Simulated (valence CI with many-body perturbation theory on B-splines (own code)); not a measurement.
## Forbidden lines of Lv¹⁰⁰⁺

Calculated by valence CI with perturbative core correlation (CI+MBPT): six valence electrons over a frozen Dirac-Fock core [Ne], a basis of 9 s, 9 p, 8 d, 6 f, 3 g, 1 h functions for each j, with the one-electron correlation potential Σ1, the two-electron term Σ2, the three-electron term Σ3, Breit, model QED; selected CI, second order for the rest, scaled by the run's own slope (own B-spline code, finite nucleus).

The last digits are not significant, and no measured levels were compared; by estimate large intervals hold to a few tenths of a per cent, small ones and those within an open d or f shell to about a per cent. Among the levels kept, up to 1800 cm⁻¹ of a level comes from second order outside the variational space, and about a tenth of that is noise between levels of different J, which matters for small intervals. The start configuration was taken from a lighter ion of the sequence.

Lines 1 to 22 of 22 in falling wavelength, among levels below 37012 × 10³ cm⁻¹, chosen from the decays that carry over 1 % of a level's rate. Wavelengths and rates use the calculated energies. Electric multipoles are in the length gauge with retardation, E1 and E2 with the static RPA response of the core. M1 uses the relativistic operator with retardation. S is in atomic units (e²a₀⁴ for E2 and M2, e²a₀⁶ for E3), for M1 in squared Bohr magnetons. Weak lines are less certain than strong ones. Lines between different terms over intervals too small for the method are left out, as are lines whose strength nearly cancels.

Levels are named by their leading jj configuration (3d3/2^4 stands for four electrons in 3d with j = 3/2), which in mixed levels can hold well under half, so a name can repeat and another be missing. Letters in brackets count levels of one name in rising energy.

| λ vac (nm) | Upper | Lower | Type | A (s⁻¹) | S (a.u.) |
| --- | --- | --- | --- | --- | --- |
| 984.0 | (3s^2 3p1/2^2 3p3/2 3d3/2) J=0 | (3s^2 3p1/2^2 3p3/2 3d3/2) J=1 | M1 | 3.17e+01 | 1.12e+00 |
| 68.56 | (3s^2 3p1/2^2 3p3/2 3d3/2) J=0 | (3s^2 3p1/2^2 3p3/2 3d3/2) J=2 | E2 | 7.98e-01 | 1.08e-04 |
| 34.37 | (3s^2 3p1/2^2 3p3/2^2) J=0 | (3s^2 3p1/2^2 3p3/2^2) J=2 | E2 | 3.52e+01 | 1.51e-04 |
| 1.997 | (3s^2 3p1/2^2 3p3/2 3d5/2) J=4 | (3s^2 3p1/2^2 3p3/2 3d3/2) J=3 | M1 | 1.33e+09 | 3.54e+00 |
| 0.3446 | (3s^2 3p1/2 3p3/2^2 3d3/2) J=2 [a] | (3s^2 3p1/2^2 3p3/2 3d3/2) J=0 | E2 | 1.02e+10 | 2.22e-05 |
| 0.3445 | (3s^2 3p1/2 3p3/2^2 3d3/2) J=2 [a] | (3s^2 3p1/2^2 3p3/2 3d3/2) J=1 | M1 | 5.03e+10 | 3.81e-01 |
| 0.3443 | (3s^2 3p1/2 3p3/2^2 3d3/2) J=2 [a] | (3s^2 3p1/2^2 3p3/2 3d3/2) J=3 | M1 | 4.36e+10 | 3.30e-01 |
| 0.3442 | (3s^2 3p1/2 3p3/2^3) J=1 | (3s^2 3p1/2^2 3p3/2^2) J=0 | M1 | 1.16e+11 | 5.27e-01 |
| 0.3442 | (3s^2 3p1/2 3p3/2^2 3d3/2) J=0 | (3s^2 3p1/2^2 3p3/2 3d3/2) J=1 | M1 | 3.50e+11 | 5.29e-01 |
| 0.3433 | (3s^2 3p1/2 3p3/2^2 3d3/2) J=3 [a] | (3s^2 3p1/2^2 3p3/2 3d3/2) J=3 | M1 | 2.05e+11 | 2.16e+00 |
| 0.3430 | (3s^2 3p1/2 3p3/2^3) J=2 | (3s^2 3p1/2^2 3p3/2^2) J=0 | E2 | 2.02e+10 | 4.28e-05 |
| 0.3429 | (3s^2 3p1/2 3p3/2^2 3d3/2) J=2 [a] | (3s^2 3p1/2^2 3p3/2 3d3/2) J=2 | M1 | 1.85e+11 | 1.38e+00 |
| 0.3429 | (3s^2 3p1/2 3p3/2^2 3d3/2) J=2 [a] | (3s^2 3p1/2^2 3p3/2 3d3/2) J=2 | E2 | 1.29e+10 | 2.73e-05 |
| 0.3426 | (3s^2 3p1/2 3p3/2^2 3d3/2) J=0 | (3s^2 3p1/2^2 3p3/2 3d3/2) J=2 | E2 | 2.04e+10 | 8.57e-06 |
| 0.3425 | (3s^2 3p1/2 3p3/2^2 3d3/2) J=4 | (3s^2 3p1/2^2 3p3/2 3d3/2) J=3 | M1 | 5.84e+10 | 7.83e-01 |
| 0.3425 | (3s^2 3p1/2 3p3/2^2 3d3/2) J=4 | (3s^2 3p1/2^2 3p3/2 3d3/2) J=3 | E2 | 5.15e+10 | 1.95e-04 |
| 0.3411 | (3s^2 3p1/2 3p3/2^2 3d3/2) J=4 | (3s^2 3p1/2^2 3p3/2 3d3/2) J=2 | E2 | 2.23e+10 | 8.28e-05 |
| 0.3408 | (3s^2 3p1/2 3p3/2^3) J=1 | (3s^2 3p1/2^2 3p3/2^2) J=2 | M1 | 2.98e+11 | 1.31e+00 |
| 0.3408 | (3s^2 3p1/2 3p3/2^3) J=1 | (3s^2 3p1/2^2 3p3/2^2) J=2 | E2 | 5.19e+10 | 6.38e-05 |
| 0.3397 | (3s^2 3p1/2 3p3/2^2 3d3/2) J=2 [b] | (3s^2 3p1/2^2 3p3/2 3d3/2) J=3 | M1 | 1.78e+11 | 1.29e+00 |
| 0.3396 | (3s^2 3p1/2 3p3/2^3) J=2 | (3s^2 3p1/2^2 3p3/2^2) J=2 | M1 | 1.79e+11 | 1.30e+00 |
| 0.3396 | (3s^2 3p1/2 3p3/2^3) J=2 | (3s^2 3p1/2^2 3p3/2^2) J=2 | E2 | 7.29e+10 | 1.47e-04 |

Cost: the run behind this took 7.2 min (wall time) on one thread of Intel Xeon at 2.3 GHz. The host was shared, so the time is rough.
